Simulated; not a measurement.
Reaction (formal exchange of groups at a Ge–S bond): `C[S][GeH]([NH2])[F]` + SiH₄ → `[NH2][GeH]([F])[SiH3]` + CH₃SH

Calculated with an electronic-structure code (gas phase, PBE0-D4/def2-TZVP geometries, no zero-point term in ΔE). CCSD(T)/CBS adds triple-zeta CCSD(T) − MP2 to the extrapolated MP2 energy (def2 sets, frozen cores). This one scheme is used for every species. DFT in def2-TZVPP. B3LYP here is the variant with VWN-RPA as its local correlation; programs differ in this. For Ge outer-core shells are correlated without core-valence functions, which leaves a few kJ/mol of doubt a bond. Scalar relativity is left out up to krypton. Each species was taken in one conformer, which may not be the lowest.

`C[S][GeH]([NH2])[F]`:

Z-matrix (Å, degrees):
```
C
S 1 1.818
H 1 1.089 2 110.4
H 1 1.089 2 106.6 3 118.8
H 1 1.089 2 110.6 3 -122.1
Ge 2 2.187 1 99.7 3 78.7
F 6 1.742 2 111.5 1 -64.5
N 6 1.822 2 109.4 1 46.5
H 6 1.537 2 109.0 1 178.7
H 8 1.011 6 114.1 2 -160.0
H 8 1.010 6 115.5 2 71.0
```

SiH₄:

```xyz
5

Si    0.000    0.000    0.000
H    -0.564   -1.039    0.899
H    -0.519    1.333    0.398
H    -0.399   -0.288   -1.401
H     1.481   -0.006    0.104
```

`[NH2][GeH]([F])[SiH3]`:

```xyz
10

N    -1.541   -0.453   -0.952
Ge   -0.286    0.718   -0.353
F     0.753    1.246   -1.673
Si    1.160   -0.354    1.207
H    -2.237   -0.078   -1.580
H    -1.196   -1.331   -1.313
H    -1.022    1.995    0.086
H     1.603   -1.652    0.634
H     0.428   -0.599    2.477
H     2.339    0.509    1.468
```

CH₃SH:

```xyz
6

C     0.382   -0.115    0.286
S    -0.627   -0.193   -1.210
H     0.765    0.890    0.459
H     1.226   -0.784    0.118
H    -0.169   -0.465    1.159
H    -1.578    0.667   -0.813
```

(1) Is it downhill or uphill in electronic energy at CCSD(T)/CBS, and by how much? (Estimate.)

(2) What do these levels give: PBE0-D4, ωB97X-V, ωB97M-V, B2PLYP, r2SCAN, B3LYP, HF/def2-TZVPP, CCSD(T)/def2-TZVPP, MP2/def2-QZVPP, SCS-MP2/def2-QZVPP, MP2/CBS(def2), CCSD/CBS(def2)? (Estimate.)

Largest T1 diagnostic among the species: 0.012.

Results:

(1) The calculation gave: Uphill: ΔE = +40.2 kJ/mol.

(2) The program gave: PBE0-D4 35.5, ωB97X-V 38.6, ωB97M-V 40.6, B2PLYP 39.2, r2SCAN 39.0, B3LYP 32.8, HF/def2-TZVPP 44.1, CCSD(T)/def2-TZVPP 41.7, MP2/def2-QZVPP 47.4, SCS-MP2/def2-QZVPP 45.5, MP2/CBS(def2) 47.0, CCSD/CBS(def2) 38.5 kJ/mol.

From PBE to PBE0 (25 % exact exchange), in def2-TZVPP and without D4, ΔE moves by +3.6 kJ/mol. The D4 term adds +5.7 kJ/mol with B3LYP and +3.1 kJ/mol with PBE0; it sums over pairs of atoms, weighted by their polarisabilities, and B3LYP, whose exchange is more repulsive, gets the larger term.

Wall-clock times of runs on species here (5 to 11 atoms): B97M-V/def2-TZVPP single point (2 runs), 0.9 to 2 s each on 2 to 4 threads; CCSD(T)/def2-TZVPP single point (4 runs), 1 s to 2.6 min each on 2 to 4 threads, plus one NVIDIA H100 GPU for one of the runs; wB97X-V/def2-TZVPP single point (4 runs), 0.9 to 16 s each on 2 to 4 threads; PBE0-D4/def2-TZVP vibrational analysis (2 runs), 7.5 to 9 s each on 2 to 4 threads; MP2/def2-QZVPP single point (2 runs), 3.6 to 19 s each on 2 to 4 threads, plus one NVIDIA H100 GPU for one of the runs; PBE0-D4/def2-TZVP relaxation (4 runs), 2 to 34 s each on 2 to 4 threads, plus one NVIDIA H100 GPU for one of the runs. They ran on various AMD EPYC, Arm Neoverse and Intel Xeon processors (where recorded). Some hosts and some GPUs were shared, so the times are rough. The program was a development build.
